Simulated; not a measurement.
Isolated molecules relaxed with PBE0-D4/def2-TZVP; ΔE leaves out vibrations. CBS: MP2 limit from def2 TZ/QZ plus the TZ coupled-cluster correction, frozen cores. Functionals use def2-TZVPP. For Ge outer-core shells are correlated without core-valence functions, which leaves a few kJ/mol of doubt a bond. Scalar relativity is left out up to krypton. One conformer a species, not always the lowest.

`C=[N][GeH]1[CH2][O]1` + `FB(F)[SiH3]` → `[SiH3][GeH]1[CH2][O]1` + `C=NB(F)F`  (redistribution)

| level | ΔE (kcal/mol) |
| --- | --- |
| ωB97X-V | -23.9 |
| B2PLYP | -25.6 |
| HF/CBS(def2) | -25.1 |
| CCSD/CBS(def2) | -25.1 |

(1) What does CCSD(T)/CBS give? (An estimate is asked.)

Largest T1 diagnostic among the species: 0.015.

## Answers

(1) The calculation gave: -24.7 kcal/mol. The listed levels differ from it by 0.8, -0.9, -0.4, -0.4 kcal/mol.

In def2-TZVPP, CCSD(T) changes the Hartree–Fock value by +1.3 kcal/mol (the triples alone add +0.4 kcal/mol) and MP2 changes it by +0.8 kcal/mol.

CCSD(T)/CBS has its own doubt, a few kJ/mol and more with outer-core shells, so smaller differences from it don't rank the levels.

Wall times of runs on species here (7 to 10 atoms): PBE0-D4/def2-TZVPP single point (4 runs), 2 to 2.7 s each; CCSD(T)/def2-TZVPP single point (4 runs), 37 s to 1.8 min each. They ran on 2 to 4 threads of various Arm Neoverse and Intel Xeon processors. The hosts were shared, so the times are rough. The program was a development build.
